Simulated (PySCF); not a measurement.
Point-charge models of `CCc1ccc(F)o1` against its computed dipole.

Coordinates (GFN2-xTB, Å) and charges (e) from the PBE0/pcSseg-1 density (PySCF):

| atom | x | y | z | Mulliken | IAO | Hirshfeld | ESP-fitted |
| --- | --- | --- | --- | --- | --- | --- | --- |
| C1 | -2.001 | 0.330 | 1.014 | -0.2739 | -0.4153 | -0.1173 | -0.1166 |
| C2 | -1.174 | 0.781 | -0.193 | -0.1501 | -0.2672 | -0.0671 | +0.0489 |
| C3 | 0.184 | 0.168 | -0.177 | +0.1033 | +0.1567 | +0.0610 | -0.0241 |
| C4 | 0.683 | -0.957 | -0.759 | -0.1515 | -0.2270 | -0.0935 | -0.2036 |
| C5 | 2.042 | -1.067 | -0.355 | -0.2020 | -0.2747 | -0.1123 | -0.4391 |
| C6 | 2.242 | 0.008 | 0.444 | +0.5053 | +0.4369 | +0.1367 | +0.4414 |
| F7 | 3.324 | 0.415 | 1.099 | -0.2437 | -0.2397 | -0.0743 | -0.1785 |
| O8 | 1.149 | 0.766 | 0.571 | -0.3823 | -0.2478 | -0.0681 | -0.1565 |
| H9 | -1.506 | 0.616 | 1.938 | +0.1221 | +0.1458 | +0.0405 | +0.0549 |
| H10 | -2.123 | -0.750 | 1.006 | +0.1161 | +0.1431 | +0.0386 | +0.0424 |
| H11 | -2.984 | 0.794 | 0.990 | +0.1156 | +0.1417 | +0.0428 | +0.0278 |
| H12 | -1.678 | 0.491 | -1.116 | +0.1316 | +0.1529 | +0.0506 | +0.0336 |
| H13 | -1.070 | 1.867 | -0.176 | +0.1365 | +0.1539 | +0.0464 | +0.0449 |
| H14 | 0.156 | -1.632 | -1.401 | +0.0735 | +0.1653 | +0.0569 | +0.1948 |
| H15 | 2.751 | -1.822 | -0.619 | +0.0994 | +0.1754 | +0.0591 | +0.2297 |

Q: Form Σ q r in debye for every column and set it beside the full dipole.

A: The full density gives (-1.64, -0.69, -0.90) D, 1.99 D in size; dipole vectors point from the negative to the positive end.

| scheme | μx | μy | μz | size (D) | share of the full size (%) | angle to the full dipole (°) |
| --- | --- | --- | --- | --- | --- | --- |
| Mulliken | -3.59 | -0.58 | -1.01 | 3.77 | 189 | 17 |
| IAO | -2.42 | -1.09 | -1.49 | 3.04 | 153 | 3 |
| Hirshfeld | -1.06 | -0.06 | -0.42 | 1.14 | 57 | 19 |
| ESP-fitted | -1.66 | -0.69 | -0.90 | 2.01 | 101 | 0 |

Q: Which set comes closest?

A: Length of the difference vector: ESP-fitted 0.02 D, Hirshfeld 0.98 D, IAO 1.06 D, Mulliken 1.95 D. Closest: ESP-fitted. The schemes that divide the density aren't constrained to reproduce the dipole.

Q: What is left for the Hirshfeld atoms' own dipoles?

A: The Hirshfeld atoms' densities add up to the full density, so μ = Σ q r + Σ (atomic dipoles). The atomic dipoles sum to (-1.64, -0.69, -0.90) − (-1.06, -0.06, -0.42) = (-0.58, -0.63, -0.48) D, 0.98 D in size.

Q: With the origin at the mean of the coordinates, (0.000, 0.001, 0.151) Å, which are the largest single terms, by size, of the Mulliken dipole along the direction of the full one?

A: C6 -4.80, F7 +3.87, O8 +2.57, C1 -1.50, H12 +1.13 D; all 15 atoms together +3.61 D. The single terms depend on the origin, their sum doesn't.

Q: Give the size of the full dipole in other units.

A: 1.99 D = 0.784 au = 0.415 e·Å = 6.65 × 10⁻³⁰ C·m.

The structure is a single GFN2-xTB conformer in the gas phase; no vibrational or solvent corrections.

Shape of the structure used: `[CH3:1][CH2:2][c:3]1[cH:4][cH:5][c:6]([F:7])[o:8]1`: C1–C2–C3–C4 94°.

The PBE0/pcSseg-1 NMR shielding run behind this (15 atoms in its input) took 24 s (wall time) on one thread of Intel Xeon Platinum 8488C, with a peak memory of 0.76 GiB. The host was shared with other jobs.
